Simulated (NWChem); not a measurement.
System: Al$_{2}$H$_{2}$F$_{4}$; SMILES of its parts [AlH]([F])[F].[F][AlH][F]

```xyz
8

Al     0.0000     1.2783     0.0000
Al     0.0000    -1.2783     0.0000
H      0.0000     0.0000     1.1739
F      1.4439     2.0686     0.0000
F     -1.4439     2.0686     0.0000
H      0.0000     0.0000    -1.1739
F      1.4439    -2.0686     0.0000
F     -1.4439    -2.0686     0.0000
```
Atoms are numbered in this order, from 1.

All runs: NWChem. Medium grid unless said otherwise, to which SCAN and Minnesota functionals are sensitive. Coordinates come from a B3LYP/6-31G* (spherical d) optimisation.

For level SCAN/def2-SVP:

```
Quantity                     Result
---------------------------  ------
highest occupied level (eV)   -9.41
orbital gap (eV)               7.19
```

Question: What are these values for level BLYP/def2-SVP?

Answer: The highest occupied level (eV) comes out as -8.78. The orbital gap (eV) comes out as 6.35.
